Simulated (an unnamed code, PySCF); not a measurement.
C3H9InO2 (SMILES C[CH2][In]([OH])[O]C), singlet, geometry from GFN2-xTB (such geometries of metal compounds can be far from the true shape) (all electrons, no relativity). Base run: CASSCF(4,3)/STO-3G (PySCF).

The PySCF input:
```python
from pyscf import gto, scf, mcscf
import numpy

mol = gto.Mole()
mol.atom = '''
    In   -0.039093    0.090180    0.132744
    C     1.896713   -0.595876   -0.835551
    C     3.052548    0.097552   -0.160018
    H     1.816897   -0.347066   -1.892633
    H     1.929021   -1.677452   -0.714056
    H     3.071333   -0.126564    0.905101
    H     2.980528    1.177711   -0.275428
    H     3.995490   -0.234345   -0.598872
    O    -0.041572    1.299868    1.672879
    H    -0.944676    1.474283    1.938689
    O    -2.007893   -0.252680   -0.222665
    C    -2.628351   -1.048653   -1.191294
    H    -2.397243   -2.112046   -1.062290
    H    -3.709603   -0.916432   -1.074931
    H    -2.355945   -0.752527   -2.210564
'''
mol.basis = 'sto-3g'
mol.charge = 0
mol.spin = 0
mol.verbose = 4
mol.build()

mf = scf.RHF(mol)
mf.kernel()
mc = mcscf.CASSCF(mf, 3, 4)
mc.fix_spin_(ss=0.0)
mc.kernel()
occ = numpy.linalg.eigvalsh(mc.fcisolver.make_rdm1(mc.ci, mc.ncas, mc.nelecas))[::-1]
ss = mc.fcisolver.spin_square(mc.ci, mc.ncas, mc.nelecas)[0]
print('natural occupations', occ.round(4), ' <S^2>', round(ss, 4))
```

Programs used: unnamed code, PySCF; a row that names a program was run with it.

Each row names what was changed in the base input (with any setting that the change needs).

```csv
change,ΔE vs base (mEh),natural occupations,<S^2> of the state,outcome
base,0.000,2.00 1.97 0.03,0.00,converged
start = MP2 natural orbitals,0.000,2.00 1.97 0.03,0.00,converged
"active space = 4 electrons, 4 orbitals",___,___,0.00,converged
orbitals = fixed (CASCI),14.458,2.00 2.00 0.00,0.00,converged
"active space = 4 electrons, 6 orbitals",-28.288,1.97 1.97 0.03 0.03 0.00 0.00,0.00,converged
"active space = 6 electrons, 7 orbitals",-41.840,1.98 1.97 1.96 0.04 0.03 0.02 0.00,0.00,converged
correction = SC-NEVPT2,___,2.00 1.97 0.03,0.00,converged
state_average = 2 states,___,-,-,converged
"active space = 6 electrons, 8 orbitals",-,-,-,not converged
fix_spin_ = off,0.000,2.00 1.97 0.03,0.00,converged
code = unnamed,0.021,-,-,converged
```

Question: Complete the blanks.

Answer: 
- active space = 4 electrons, 4 orbitals, ΔE vs base (mEh): -26.910
- active space = 4 electrons, 4 orbitals, natural occupations: 1.97 1.97 0.03 0.03
- correction = SC-NEVPT2, ΔE vs base (mEh): -250.9
- state_average = 2 states, ΔE vs base (mEh): 10.717

Active orbitals are taken around the Fermi level unless the row says otherwise; CASSCF can end in different local minima, and two programs can end on different orbitals. State-averaged rows give the lowest state.
